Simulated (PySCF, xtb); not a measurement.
C₂H₄BFO₂, SMILES B1(OC[C@H]1O)F.

Coordinates come from a PBE0-D3(BJ)/def2-SVP optimisation. The structure was generated by enumeration; whether it is a known compound was not checked. The values are those of a single conformer.

These are IEF-PCM-PBE0/def2-SVP (PySCF 2.14.0) values and carry that method's errors.

The values are the electrostatic part of the solvation free energy, E(continuum) − E(gas) at the gas-phase geometry, in a cavity of scaled van der Waals radii (PySCF's table); cavitation and dispersion terms are not included. In vacuum the orbital gap is 7.81 eV. The dipole moment in vacuum is 1.19 D.

```csv
solvent,ε,ΔG(elec) (kcal/mol),dipole (D),gap (eV)
water,78.36,-6.6,1.45,7.90
ethylethanoate,5.99,-5.0,1.39,7.88
toluene,2.37,[?],[?],[?]
```

Task: Fill in the missing entries. (An estimate is asked for; the answer gives what the named calculation found.)

Result: 
- toluene, ΔG(elec) (kcal/mol): -3.0
- toluene, dipole (D): 1.31
- toluene, gap (eV): 7.85

For comparison, GFN2-xTB/ALPB(water) (xtb, at the GFN2-xTB geometry, all terms of that model) gives -4.8 kcal/mol.
